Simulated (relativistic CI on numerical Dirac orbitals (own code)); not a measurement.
Slater and spin-orbit integrals, Th XXXVIII

Method of calculation: Dirac-Coulomb-Breit CI, orbitals from a KLI potential per configuration, QED by a radiative potential, unscaled Slater integrals (own radial code, finite nucleus).

Slater integrals F^k, G^k are unscaled and averaged over j, outside the closed core [Ar] 3d10 4p6 4d10; ζ comes from projecting the Hamiltonian with its Breit term on Σ l·s of the shell.

- 4s2.4f7: F^2(4f,4f) = 321940, F^4(4f,4f) = 210190, F^6(4f,4f) = 153820, ζ(4f) = 26503 cm⁻¹; <r>(4f) = 0.327, <r^2>(4f) = 0.1222 (bohr units).
- 4s2.4f6.5s: F^2(4f,4f) = 324460, F^4(4f,4f) = 211930, F^6(4f,4f) = 155130, ζ(4f) = 26976, G^3(4f,5s) = 43321 cm⁻¹; <r>(4f) = 0.3248, <r^2>(4f) = 0.1206, <r>(5s) = 0.5863, <r^2>(5s) = 0.3835 (bohr units).
- 4s2.4f5.5s2: F^2(4f,4f) = 327140, F^4(4f,4f) = 213800, F^6(4f,4f) = 156530, ζ(4f) = 27454 cm⁻¹; <r>(4f) = 0.3225, <r^2>(4f) = 0.1188 (bohr units).

Averages of the first 5 configurations, taken without configuration mixing, which lowers the lowest level and can move excited configurations by several eV; other configurations of the list can lie among them:

| Configuration | Parity | States | Average energy above the lowest level (eV) |
| --- | --- | --- | --- |
| 4s2.4f7 | odd | 3432 | 48.7 |
| 4s2.4f6.5s | even | 6006 | 316.3 |
| 4s2.4f5.5s2 | odd | 2002 | 598.0 |
| 4s.4f8 | even | 6006 | 1048.3 |
| 4f9 | odd | 2002 | 2051.3 |

Run time: the run behind this took 1.3 s of wall time on one thread (processor not recorded).
